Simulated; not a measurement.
Total energies of dibenziodolium hydroxide, `[OH-].c1ccc2c(c1)[I+]c1ccccc1-2` from the program at PBE0-D4/def2-SVP, gas phase (1 Eh = 27.2114 eV = 2625.5 kJ/mol). The reference geometry is relaxed at PBE0-D4/def2-SVP.

```xyz
23

O    -2.121   -3.006   -1.726
H    -1.465   -3.697   -1.890
C     1.065    2.793   -2.187
C     1.477    2.975   -0.865
C     1.162    2.032    0.108
C     0.424    0.892   -0.238
C     0.016    0.721   -1.567
C     0.331    1.661   -2.541
I    -1.095   -1.125   -1.902
C    -0.709   -1.243    0.173
C    -1.181   -2.302    0.928
C    -0.889   -2.306    2.291
C    -0.148   -1.263    2.852
C     0.301   -0.207    2.066
C     0.024   -0.171    0.692
H     1.317    3.540   -2.945
H     2.052    3.862   -0.590
H     1.491    2.187    1.138
H     0.011    1.523   -3.578
H    -1.770   -3.071    0.421
H    -1.246   -3.126    2.917
H     0.079   -1.272    3.921
H     0.873    0.603    2.523
```

| state | geometry | energy (Eh) |
| --- | --- | --- |
| charge 0 singlet | reference | -834.55712 |
| charge 1 doublet | reference | -834.25590 |
| charge -1 doublet | reference | -834.55458 |
| charge -1 doublet | relaxed at PBE0-D4/def2-SVP | -834.56218 |
| free O atom (triplet) | – | -74.92490 |
| free H atom (doublet) | – | -0.50029 |
| free C atom (triplet) | – | -37.76066 |
| free I atom (doublet) | – | -297.68435 |

In the def2 sets I takes a core potential; there is no spin–orbit coupling.

Q: Work out the vertical ionisation energy to the doublet.

A: E(charge 1 doublet) − E(charge 0 singlet) = -834.25590 − (-834.55712) = 0.30122 Eh = 8.20 eV. For comparison, −ε of the highest occupied level is 6.64 eV at this level, 1.56 eV less.

Q: Work out the vertical electron affinity, to the doublet.

A: E(charge 0 singlet) − E(charge -1 doublet) = -834.55712 − (-834.55458) = -0.00254 Eh = -0.07 eV; so near zero that its sign isn't settled. The basis lacks diffuse functions, which makes affinities too small.

Q: Give the fundamental gap IE − EA, the Mulliken electronegativity (IE + EA)/2 and the hardness (IE − EA)/2.

A: From the values in Eh: IE − EA = 0.30122 − (-0.00254) = 0.30376 Eh = 8.27 eV; (IE + EA)/2 = 4.06 eV; (IE − EA)/2 = 4.13 eV. The HOMO–LUMO gap of the same run is 5.31 eV, 2.96 eV smaller than the fundamental gap.

Q: How much does the charge -1 doublet relax, and what is the adiabatic electron affinity?

A: Relaxation: -834.55458 − (-834.56218) = 0.00760 Eh = 0.21 eV. Adiabatic electron affinity: 0.00506 Eh = 0.14 eV, without zero-point energy. 

Q: What is the binding energy per atom against free atoms?

A: Atoms: 1 × (-74.92490) + 9 × (-0.50029) + 12 × (-37.76066) + 1 × (-297.68435) = -830.23978 Eh. Binding: -830.23978 − (-834.55712) = 4.31734 Eh = 117.48 eV, or 5.11 eV for each of 23 atoms (no zero-point energy, no counterpoise term).

At PBE0-D4/def2-SVP the highest occupied level of the charge -1 doublet lies above zero (up to 1.55 eV). Energy differences put its binding near zero (-0.07 eV; vertical, to the charge 0 singlet, at PBE0-D4/def2-SVP), which leaves it undecided. At PBE0-D4/def2-SVP the highest occupied level of the relaxed charge -1 doublet lies above zero (up to 1.12 eV). By energy differences its removal costs 0.14 eV (each at its own geometry, to the charge 0 singlet, at PBE0-D4/def2-SVP); self-interaction error and the lack of diffuse functions both raise the level.

Time and hardware: 4 timed runs behind this (PBE0-D4/def2-SVP single point; inputs of 23 atoms) needed 9.5 to 34 s of wall time each, on 4 threads of Arm Neoverse V2. Launch command: `dft run in.yaml --threads 4 --pin off --events-out ev --progress --plain --max-ram 6963MiB`. The hosts were shared, and the program was a development build.
